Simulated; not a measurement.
```yaml
crystal:
  periodic: [false, false, false]
  atoms:
    - {symbol: Cd, position_ang: [1.617177, 0.709507, 0.341353]}
    - {symbol: O, position_ang: [-1.286711, -0.204354, -0.552368]}
    - {symbol: O, position_ang: [-0.330466, -0.505153, 0.211015]}
basis:
  gaussian: {orbitals: def2-TZVP, initial_orbitals: start.molden}
hamiltonian: {xc: pbe}
correlation: {method: rpa}
scf: {omitted_lower_state_checks: [starts]}
```

The file start.molden holds the orbitals of an earlier run on this structure, at another level or in another basis.

```sh
$ dft run in.yaml --threads 4 --pin off --events-out ev --progress --plain --max-ram 3916MiB
```

Output, abridged:

```
Functional definition: PBE
793 factors; integrals over basis functions are off by at most 6.9e-4 eV
mean field evaluation 1: about -8652.9484 eV, gradient 8.0e0 eV
mean field evaluation 2: about -8653.0461 eV, gradient 1.5e-1 eV
mean field evaluation 4: about -8653.0400 eV, gradient 3.5e-3 eV
mean field evaluation 8: about -8653.0400 eV, gradient 2.6e-6 eV
mean field -8653.04001831 eV, -317.9933554318 hartree, gradient 2.6e-6 eV, S^2 0.000000; 0 other end points of the search recorded, 0 dependent functions left out; unrestricted orbitals would lower it
mean field evaluation 16: about -8611.9163 eV, gradient 3.9e0 eV
2 core orbitals not correlated: weight in the atoms' cores, before any rotation towards them, 1.000 or more for the frozen orbitals, at most 0.000 for the correlated occupied ones
reference -8609.50077785 eV, -316.3933178569 hartree; 16, 16 occupied and 84, 84 virtual orbitals, 793 factors
Error: the energy between an occupied orbital and the lowest state that it is excited into in its spin channel is -0.5648 eV and must be positive: a state without a gap has no random-phase energy
```

(1) Can the result of this run be used?

## Answers

(1) No. The run stopped with an error. The reference has no gap: an occupied orbital lies above an empty one, and the correlation energy can't be formed.

Cost: the run behind this (3 atoms in its input) lasted 1.6 s of wall time on 4 threads of Arm Neoverse V1. The host was shared, so the time is rough. The program was a development build.
